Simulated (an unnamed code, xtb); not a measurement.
One start, two levels: C2H8Ge2 (intended: SMILES C=[CH][GeH2][GeH3]), every atom displaced at random, sigma 0.10 A.

```xyz
12

C      0.7519    -2.0279     1.4962
C      0.7178    -0.7731     0.6898
Ge    -0.7386     0.0341     0.2330
Ge    -0.2500     1.7411    -1.4429
H      1.5797    -2.5076     1.6713
H     -0.3811    -2.2786     1.9657
H      1.7136    -0.7937     0.0533
H     -1.9033    -0.7240    -0.3963
H     -1.3678     1.0388     1.3490
H      1.0345     2.5610    -1.1296
H     -1.2379     2.7340    -1.7362
H      0.0815     0.9959    -2.7533
```
Charge 0, spin multiplicity 1.

With GFN2-xTB (xtb 6.7.1) the first stationary point (very flat minimum (lowest mode 14 cm⁻¹; its symmetry is not resolved)) lies 56.9 kcal/mol below the start; the intended bonds are there; point group C1.

Question: What does PBE0/def2-TZVP, restricted (unnamed code) give from the same start?

Answer: The same connectivity: the first stationary point (minimum) lies 59.3 kcal/mol below the start; the intended bonds are there; point group C1.
Bond lengths (Å): C1–C2 1.328, C1–H5 1.087, C1–H6 1.086, C2–Ge3 1.942, C2–H7 1.088, Ge3–Ge4 2.429, Ge3–H8 1.542, Ge3–H9 1.541, Ge4–H10 1.538, Ge4–H11 1.538, Ge4–H12 1.539; angles (°): C2–C1–H5 121.8, C2–C1–H6 122.1, H5–C1–H6 116.1, C1–C2–Ge3 123.4, C1–C2–H7 118.8, Ge3–C2–H7 117.7, C2–Ge3–Ge4 111.0, C2–Ge3–H8 110.0, C2–Ge3–H9 108.2, Ge4–Ge3–H8 108.7, Ge4–Ge3–H9 110.1, H8–Ge3–H9 108.8, Ge3–Ge4–H10 110.5, Ge3–Ge4–H11 110.8 (the first ones only).  Bonds are judged by distance (1.2 times the sum of covalent radii, 1.32 for bridging hydrogen, 1.5 where pieces are held stiffly; atoms across a flat four-ring of two O, N, S or halogen bridges, and doubly bridged s-block atoms, are not joined).
